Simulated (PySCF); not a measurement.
PySCF input (HF/def2-TZVPD):

```python
from pyscf import gto, scf, dft

mol = gto.M(
    atom='''
    C    -1.93431127    0.08716731    0.35535192
    C    -0.75443489    0.35236595   -0.56730188
    C     0.56497054   -0.08049930    0.01824541
    O     0.73112130   -0.58792262    1.09619992
    O     1.59147201    0.17115359   -0.83087295
    H    -1.81802030    0.61626239    1.30089247
    H    -2.02155811   -0.97488479    0.58326737
    H    -2.86220530    0.41703101   -0.11285936
    H    -0.86969000   -0.16159067   -1.52561461
    H    -0.66814695    1.41396254   -0.81502257
    H     2.40152788   -0.13083210   -0.39105182
    ''',
    basis='def2-tzvpd',
    charge=0,
    spin=0,
    verbose=4,
)

mf = scf.RHF(mol).density_fit(auxbasis='def2-universal-jkfit')
mf.conv_tol = 1e-9
mf.max_cycle = 100
mf.max_memory = 1500
mf.kernel()
if not mf.converged:
    mf = mf.newton()
    mf.kernel(mf.make_rdm1())
mf.analyze()
```

Output:

```
PySCF version 2.14.0

[INPUT] verbose = 4
[INPUT] num. atoms = 11
[INPUT] num. electrons = 40
[INPUT] charge = 0
[INPUT] spin (= nelec alpha-beta = 2S) = 0
[INPUT] symmetry False subgroup None
[INPUT] Mole.unit = angstrom
[INPUT] Symbol           X                Y                Z      unit          X                Y                Z       unit  Magmom
[INPUT]  1 C     -1.934311270000   0.087167310000   0.355351920000 AA   -3.655318539960   0.164722342915   0.671517806638 Bohr   0.0
[INPUT]  2 C     -0.754434890000   0.352365950000  -0.567301880000 AA   -1.425675320916   0.665875141122  -1.072045183151 Bohr   0.0
[INPUT]  3 C      0.564970540000  -0.080499300000   0.018245410000 AA    1.067639589048  -0.152121630219   0.034478827930 Bohr   0.0
[INPUT]  4 O      0.731121300000  -0.587922620000   1.096199920000 AA    1.381619020836  -1.111012734237   2.071517626570 Bohr   0.0
[INPUT]  5 O      1.591472010000   0.171153590000  -0.830872950000 AA    3.007446233811   0.323433410336  -1.570122319809 Bohr   0.0
[INPUT]  6 H     -1.818020300000   0.616262390000   1.300892470000 AA   -3.435560455900   1.164567137970   2.458330485809 Bohr   0.0
[INPUT]  7 H     -2.021558110000  -0.974884790000   0.583267370000 AA   -3.820191172793  -1.842265256104   1.102215586695 Bohr   0.0
[INPUT]  8 H     -2.862205300000   0.417031010000  -0.112859360000 AA   -5.408784129279   0.788074394351  -0.213273280994 Bohr   0.0
[INPUT]  9 H     -0.869690000000  -0.161590670000  -1.525614610000 AA   -1.643475913273  -0.305362110585  -2.882993784535 Bohr   0.0
[INPUT] 10 H     -0.668146950000   1.413962540000  -0.815022570000 AA   -1.262614746463   2.672001950994  -1.540169442639 Bohr   0.0
[INPUT] 11 H      2.401527880000  -0.130832100000  -0.391051820000 AA    4.538229973707  -0.247236837302  -0.738980840313 Bohr   0.0

nuclear repulsion = 178.449382514982
number of shells = 97
number of NR pGTOs = 332
number of NR cGTOs = 245
basis = def2-tzvpd
ecp = {}

******** <class 'pyscf.df.df_jk.DFRHF'> ********
method = DFRHF
initial guess = minao
damping factor = 0
level_shift factor = 0
DIIS = <class 'pyscf.scf.diis.CDIIS'>
diis_start_cycle = 1
diis_space = 8
diis_damp = 0
SCF conv_tol = 1e-09
SCF conv_tol_grad = None
SCF max_cycles = 100
direct_scf = False
Set gradient conv threshold to 3.16228e-05
Initial guess from minao.
******** <class 'pyscf.df.df.DF'> ********
auxbasis = def2-universal-jkfit
init E= -267.789418596757
  HOMO = -0.356893994872138  LUMO = 0.041776611557636  gap/eV = 10.84838
cycle= 1 E= -266.809531635176  delta_E= 0.98  |g|= 0.828  |ddm|= 2.46
  HOMO = -0.375880641018902  LUMO = 0.05185345667498  gap/eV = 11.63924
cycle= 2 E= -266.897512713981  delta_E= -0.088  |g|=  0.6  |ddm|= 1.18
  HOMO = -0.45299911036787  LUMO = 0.0566610383336794  gap/eV = 13.86856
cycle= 3 E= -266.957767832389  delta_E= -0.0603  |g|= 0.0757  |ddm|= 0.383
  HOMO = -0.44531950534962  LUMO = 0.0574928576274303  gap/eV = 13.68222
cycle= 4 E= -266.959528674278  delta_E= -0.00176  |g|= 0.035  |ddm|= 0.12
  HOMO = -0.451292139658907  LUMO = 0.0577992834680465  gap/eV = 13.85308
cycle= 5 E= -266.959837953882  delta_E= -0.000309  |g|= 0.00934  |ddm|= 0.035
  HOMO = -0.452349076982813  LUMO = 0.0577037748237004  gap/eV = 13.87925
cycle= 6 E= -266.959887544633  delta_E= -4.96e-05  |g|= 0.0042  |ddm|= 0.0177
  HOMO = -0.452860380833204  LUMO = 0.0577564487028503  gap/eV = 13.89459
[...]
cycle= 11 E= -266.959902494211  delta_E= -2.09e-10  |g|= 3.9e-06  |ddm|= 5.77e-05
  HOMO = -0.453334460427353  LUMO = 0.0577626927052037  gap/eV = 13.90766
Extra cycle  E= -266.959902494218  delta_E= -6.93e-12  |g|= 1.6e-06  |ddm|= 8.81e-06
converged SCF energy = -266.959902494218
**** SCF Summaries ****
Total Energy =                        -266.959902494217658
Nuclear Repulsion Energy =             178.449382514982034
One-electron Energy =                 -718.065055151415550
Two-electron Energy =                  272.655770142215829
Two-electron Coulomb Energy =          306.881292006601655
DFT Exchange-Correlation Energy =      -34.225521864385826
HOMO-LUMO gap [eV] =                    13.907661927613054
**** MO energy ****
MO #1   energy= -20.6106079165051  occ= 2
MO #2   energy= -20.5485760718792  occ= 2
MO #3   energy= -11.3842553022463  occ= 2
MO #4   energy= -11.2486931040642  occ= 2
MO #5   energy= -11.2228765835268  occ= 2
MO #6   energy= -1.46448902075365  occ= 2
MO #7   energy= -1.36207077967897  occ= 2
MO #8   energy= -1.06692764168912  occ= 2
MO #9   energy= -0.91570366592028  occ= 2
MO #10  energy= -0.794937360826587 occ= 2
MO #11  energy= -0.70532532410218  occ= 2
MO #12  energy= -0.69012225956603  occ= 2
MO #13  energy= -0.661278698292215 occ= 2
MO #14  energy= -0.598246746790894 occ= 2
MO #15  energy= -0.593673665345815 occ= 2
MO #16  energy= -0.53661249666475  occ= 2
MO #17  energy= -0.527916263787808 occ= 2
MO #18  energy= -0.505588606247879 occ= 2
MO #19  energy= -0.485518708828245 occ= 2
MO #20  energy= -0.453334460427353 occ= 2
MO #21  energy= 0.0577626927052037 occ= 0
MO #22  energy= 0.0797995468495452 occ= 0
MO #23  energy= 0.0882077072570527 occ= 0
MO #24  energy= 0.103412737943608  occ= 0
MO #25  energy= 0.112996831404331  occ= 0
MO #26  energy= 0.125039736297575  occ= 0
MO #27  energy= 0.140026188519663  occ= 0
MO #28  energy= 0.145036057959649  occ= 0
MO #29  energy= 0.154889539889504  occ= 0
MO #30  energy= 0.167252504133703  occ= 0
MO #31  energy= 0.175473598322486  occ= 0
MO #32  energy= 0.188422895175799  occ= 0
MO #33  energy= 0.200195887070862  occ= 0
MO #34  energy= 0.208536987309794  occ= 0
MO #35  energy= 0.228597407039683  occ= 0
MO #36  energy= 0.22880040448799   occ= 0
MO #37  energy= 0.230372148065113  occ= 0
MO #38  energy= 0.26629674123657   occ= 0
MO #39  energy= 0.284318019177316  occ= 0
MO #40  energy= 0.287838551508648  occ= 0
MO #41  energy= 0.295101514214182  occ= 0
MO #42  energy= 0.302384922107712  occ= 0
MO #43  energy= 0.303511325790038  occ= 0
MO #44  energy= 0.317009632249224  occ= 0
MO #45  energy= 0.333513832124346  occ= 0
MO #46  energy= 0.337363262264824  occ= 0
MO #47  energy= 0.349495913689864  occ= 0
MO #48  energy= 0.361557854054079  occ= 0
MO #49  energy= 0.380757284420705  occ= 0
MO #50  energy= 0.380853281546841  occ= 0
MO #51  energy= 0.386406954560799  occ= 0
MO #52  energy= 0.395646043224486  occ= 0
MO #53  energy= 0.400112369413202  occ= 0
MO #54  energy= 0.408756852105698  occ= 0
MO #55  energy= 0.416000796176034  occ= 0
MO #56  energy= 0.42055631978183   occ= 0
MO #57  energy= 0.422625964497946  occ= 0
MO #58  energy= 0.433527167919419  occ= 0
MO #59  energy= 0.442612363259744  occ= 0
MO #60  energy= 0.445284917843409  occ= 0
MO #61  energy= 0.475246176931292  occ= 0
MO #62  energy= 0.482702802894299  occ= 0
MO #63  energy= 0.489214088339353  occ= 0
MO #64  energy= 0.489631318338755  occ= 0
MO #65  energy= 0.500044505916491  occ= 0
MO #66  energy= 0.518325022852255  occ= 0
MO #67  energy= 0.522719281939305  occ= 0
MO #68  energy= 0.52804714472381   occ= 0
MO #69  energy= 0.538301081438522  occ= 0
MO #70  energy= 0.539429831804756  occ= 0
MO #71  energy= 0.550136152848702  occ= 0
MO #72  energy= 0.563720950211287  occ= 0
MO #73  energy= 0.578612858757377  occ= 0
MO #74  energy= 0.599301995773412  occ= 0
MO #75  energy= 0.609259510739719  occ= 0
MO #76  energy= 0.612471236694165  occ= 0
MO #77  energy= 0.638139112292656  occ= 0
MO #78  energy= 0.67510582018213   occ= 0
MO #79  energy= 0.68242164232862   occ= 0
MO #80  energy= 0.698120152704766  occ= 0
MO #81  energy= 0.699773497848926  occ= 0
MO #82  energy= 0.702714973818614  occ= 0
MO #83  energy= 0.731060071513566  occ= 0
MO #84  energy= 0.733364769241121  occ= 0
MO #85  energy= 0.770337643103574  occ= 0
MO #86  energy= 0.772142480755416  occ= 0
MO #87  energy= 0.783042498478543  occ= 0
MO #88  energy= 0.797969495397481  occ= 0
MO #89  energy= 0.809118794448511  occ= 0
MO #90  energy= 0.827849906128396  occ= 0
MO #91  energy= 0.832895313256092  occ= 0
MO #92  energy= 0.845778078812845  occ= 0
MO #93  energy= 0.857979028071354  occ= 0
MO #94  energy= 0.871483209999405  occ= 0
MO #95  energy= 0.872800261284043  occ= 0
MO #96  energy= 0.889140033958393  occ= 0
MO #97  energy= 0.905342601156275  occ= 0
MO #98  energy= 0.920762520637527  occ= 0
MO #99  energy= 0.92122984231293   occ= 0
MO #100 energy= 0.954319016786894  occ= 0
MO #101 energy= 0.975934327266806  occ= 0
MO #102 energy= 1.0402375255262    occ= 0
MO #103 energy= 1.04448154567953   occ= 0
MO #104 energy= 1.05567552649603   occ= 0
MO #105 energy= 1.0674284890558    occ= 0
MO #106 energy= 1.09474878968307   occ= 0
MO #107 energy= 1.1087072890883    occ= 0
[...]
```
